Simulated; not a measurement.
Lv, configuration [Rn] 5f14 6d9.75 7s2 7p4.25 (fractional occupations, a model configuration). All-electron calculation, Dirac Kohn-Sham, OLYP, spin-unpolarised, spherical densities, finite nucleus; open shells are shared between the two j in proportion to 2j + 1; Fermi nuclear charge, rms radius 6.12 fm (estimated from 0.836 A^(1/3) + 0.57 fm). Program: a radial shooting solver on a logarithmic mesh with Libxc functionals.

Normalised radial functions P(r) = r R(r) (large component), r in bohr:

```
   r/bohr * 6d5/2 (the largest magnitude, 0.964, reaches the edge; | marks zero)
0.0009719                             *
 0.001338                             *
 0.001843                             *
 0.002559                             *
 0.003524                             *
 0.004853                             *
 0.006736                             *
 0.009277                             *
  0.01278                             |*
  0.01774                             |*
  0.02442                             | *
  0.03363                             |   *
  0.04669                             |     *
   0.0643                             |      *
  0.08855                             |    *
   0.1229                           * |
   0.1693                    *        |
   0.2331                     *       |
   0.3236                             |    *
   0.4457                             |             *
   0.6137                             |    *
   0.8452              *              |
    1.173  *                          |
    1.616      *                      |
    2.225                 *           |
    3.089                         *   |
    4.254                            *|
    5.858                             *
    8.132                             *
     11.2                             *
```

6d5/2: eigenvalue -24.464 eV, 3 radial nodes at r = 0.116, 0.291, 0.671 bohr, <r> = 1.44 bohr, 90 % of the charge inside 2.12 bohr.

The calculation behind this needed 0.23 s of wall time on one thread (processor not recorded).
